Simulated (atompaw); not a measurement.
**Varying the PAW (atompaw) potential for Pt (Z = 78)**

Base potential:

atompaw 4.2.0.5 input, output lines left out:

```
Pt 78
GGA-PBE scalarrelativistic loggrid 2001 logderivrange -10 5 376
6 6 5 4 0 0
6 0 0.5
6 1 0
5 2 9
0 0 0
c
c
c
c
v
v
c
c
c
v
v
c
c
v
c
2
1.70 1.55 1.10 1.50
n
n
y
1
n
custom rrkj vanderbiltortho besselshape
bessel
1.05
1.70
1.70
1.70
1.70
1.70
```

All-electron outer shells of the reference configuration (PBE, scalar-relativistic, ld1.x):

| shell | level (eV) | outermost node (bohr) | outermost maximum (bohr) |
| --- | --- | --- | --- |
| 4d | -310.77 | 0.20 | 0.42 |
| 5s | -105.78 | 0.49 | 0.87 |
| 4f | -74.01 | – | 0.38 |
| 5p | -60.01 | 0.53 | 0.98 |
| 5d | -10.08 | 0.57 | 1.26 |
| 6s | -9.16 | 1.14 | 2.35 |
| 6p | -3.59 | 1.36 | 3.30 |

Cutoffs, loose and tight: the cutoffs (Ry, on a coarse ladder) from which the occupation-weighted sum of valence levels, in a spherical-Bessel basis at the reference potential, stays within 10 and 1 mRy of its value at 400 Ry. They see the waves, projectors and local potential, not the compensation charge or the core. A dash means not determined.

```csv
change,outcome,"cutoff, loose","cutoff, tight",bound ghosts
base,generated,50 Ry,110 Ry,none
wave 5p (bound): rc 1.70 bohr becomes 5p (bound): rc 0.90 bohr,failed: atompaw: The overlap operator has at least one negative eigenvalue!,–,–,–
wave 5p (bound): rc 1.70 bohr becomes 5p (bound): rc 0.98 bohr,failed: atompaw: The overlap operator has at least one negative eigenvalue!,–,–,–
wave 5p (bound): rc 1.70 bohr becomes 5p (bound): rc 1.24 bohr,generated,55 Ry,140 Ry,none
wave 5p (bound): rc 1.70 bohr becomes 5p (bound): rc 1.30 bohr,generated,55 Ry,140 Ry,none
wave 5p (bound): rc 1.70 bohr becomes 5p (bound): rc 1.42 bohr,generated,55 Ry,120 Ry,none
wave 5p (bound): rc 1.70 bohr becomes 5p (bound): rc 1.52 bohr,generated,55 Ry,120 Ry,none
```

(1) What comes out with this change to the base: wave 5p (bound): rc 1.70 bohr becomes 5p (bound): rc 1.08 bohr?

(2) What comes out with this change to the base: wave 5p (bound): rc 1.70 bohr becomes 5p (bound): rc 1.62 bohr?

## Answers

(1) outcome: generated; cutoff, loose: 70 Ry; cutoff, tight: 160 Ry; bound ghosts: none.

(2) outcome: generated; cutoff, loose: 50 Ry; cutoff, tight: 120 Ry; bound ghosts: none.

Run times: 9 timed runs behind this (2 unconverged or failed) lasted 22 to 23 s of wall time each (median 23 s), on one thread (processor not recorded).
